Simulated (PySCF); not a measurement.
Cu(py)(NH2), C₅H₇CuN₂ (singlet state).
Bonds: Cu1–N2, Cu1–N13, N2–C3, N2–C7, C3–C4, C4–C5, C5–C6, C6–C7. Hydrogens: H8 on C3; H9 on C4; H10 on C5; H11 on C6; H12 on C7; H14, H15 on N13.

The closed-shell ground state was solved at several levels (PySCF, density fitting, gas phase, non-relativistic). Isolated species at its PBE0-D3(BJ)/def2-SVP geometry, gas phase.

```json
{"level": "PBE/pcJ-1 (pcSseg-1 on Cu)", "basis functions": "304", "total energy (Eh)": "-1944.0230", "HOMO (eV)": "-3.62", "LUMO (eV)": "-2.49", "gap (eV)": "1.13", "dipole (D)": "5.72"}
{"level": "PBE/pcSseg-1 (pcSseg-2 on Cu)", "basis functions": "227", "total energy (Eh)": "-1944.1958", "HOMO (eV)": "-3.71", "LUMO (eV)": "-2.53", "gap (eV)": "1.18", "dipole (D)": "5.77"}
{"level": "CAM-B3LYP/def2-SVPD", "basis functions": "230", "total energy (Eh)": "-1944.3007", "HOMO (eV)": "-6.23", "LUMO (eV)": "-0.93", "gap (eV)": "5.30", "dipole (D)": "8.21"}
{"level": "PBE0/pcSseg-1 (pcSseg-2 on Cu)", "basis functions": "227", "total energy (Eh)": "-1944.1901", "HOMO (eV)": "-4.64", "LUMO (eV)": "-1.88", "gap (eV)": "2.76", "dipole (D)": "7.42"}
```

(1) Estimate the row for B3LYP/pcSseg-1 (pcSseg-2 on Cu), a basis of 227 functions; the other rows only guide the guess.

(2) Over all these levels, which gives the widest orbital gap and which the narrowest?

(3) In the pcSseg-1 (pcSseg-2 on Cu) basis, how does the gap go with the fixed share of exact exchange?

(4) How far do the dipole and the HOMO energy spread over the levels?

Answers

(1) Total energy -1944.8607 Eh, HOMO -4.44 eV, LUMO -2.03 eV, gap 2.41 eV, dipole 7.21 D.

(2) CAM-B3LYP/def2-SVPD (range-separated hybrid) has the widest, 5.30 eV, and PBE/pcJ-1 (pcSseg-1 on Cu) (GGA) the narrowest, 1.13 eV. Functional and basis both differ between the two, so the spread mixes both effects.

(3) PBE (0 %) 1.18 eV; B3LYP (20 %) 2.41 eV; PBE0 (25 %) 2.76 eV. Each rise in the share widens the gap here.

(4) The dipole runs from 5.72 to 8.21 D (mean 6.87 D) and the HOMO from -6.23 to -3.62 eV.

Wall-clock times with 15 atoms in the input: B3LYP/pcSseg-1 Cu:pcSseg-2 NMR shielding, 45 s; PBE0/pcSseg-1 Cu:pcSseg-2 NMR shielding, 67 s; PBE/pcSseg-1 Cu:pcSseg-2 NMR shielding, 76 s; TDDFT CAM-B3LYP/def2-SVPD, 1.8 min; PBE/pcJ-1 Cu:pcSseg-1 indirect spin-spin coupling, 1.8 min. They ran on one thread of Arm Neoverse V1. The times give a sense of scale, and aren't a controlled comparison. The hosts were shared with other jobs, which can slow a run.
